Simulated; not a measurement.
`[AlH]1[SiH2][GeH2]1`. Total charge 0; spin multiplicity 1.

Cartesian coordinates in Å:
```
Al 0.808 -1.332 0.566
Si -0.686 -0.328 -1.047
Ge 0.247 1.046 0.744
H 1.596 -2.586 1.131
H -0.244 -0.004 -2.433
H -2.157 -0.562 -1.016
H 1.202 2.166 0.295
H -0.765 1.601 1.762
```

Q: List the harmonic frequencies (cm⁻¹, unscaled) at PBE0-D4/def2-TZVP. (Best estimate.)

A: The calculation gave: 127i, 136, 277, 290, 301, 344, 429, 519, 565, 600, 620, 819, 883, 1914, 2110, 2130, 2186, 2209.

Q: Is this a minimum?

A: No: 1 imaginary mode, so it is a saddle point.

Wall-clock time of a run on this molecule: PBE0-D4/def2-TZVP vibrational analysis, 2.2 min. It ran on 2 threads of Arm Neoverse V1. Shared host; development build.
